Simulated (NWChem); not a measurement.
Molecule: InH$_{2}$OCl$_{3}$; SMILES of its parts O.[Cl][In]([Cl])[Cl]

```xyz
7

In    -0.0006     0.0725     0.0913
Cl     2.0209    -1.0741     0.4477
Cl    -0.0218     2.4019     0.0935
Cl    -1.9997    -1.1122     0.4495
O      0.0027    -0.6083    -2.1072
H     -0.7685    -1.1835    -2.2276
H      0.7839    -1.1690    -2.2317
```
Atoms are numbered in this order, from 1.

Program: NWChem. Structure relaxed at the PBE0/def2-SVP level. Not confirmed as a minimum by frequencies. def2 effective core potentials on In; no spin-orbit coupling. Level SCAN/def2-SVP: energy and gradient on several grids; changes count from the extra-fine grid, which is no exact limit either.

| grid | size of the energy change (μHa) | largest change of a gradient component (μHa/bohr) | time, medium = 1 (rough) |
|---|---|---|---|
| xcoarse | 60000 | 3000 | 0.5 |
| coarse | 10000 | 800 | about 1 |
| medium | 5000 | 600 | about 1 |
| fine | 900 | 100 | about 1 |
| xfine | < 10 | < 30 | about 1 |
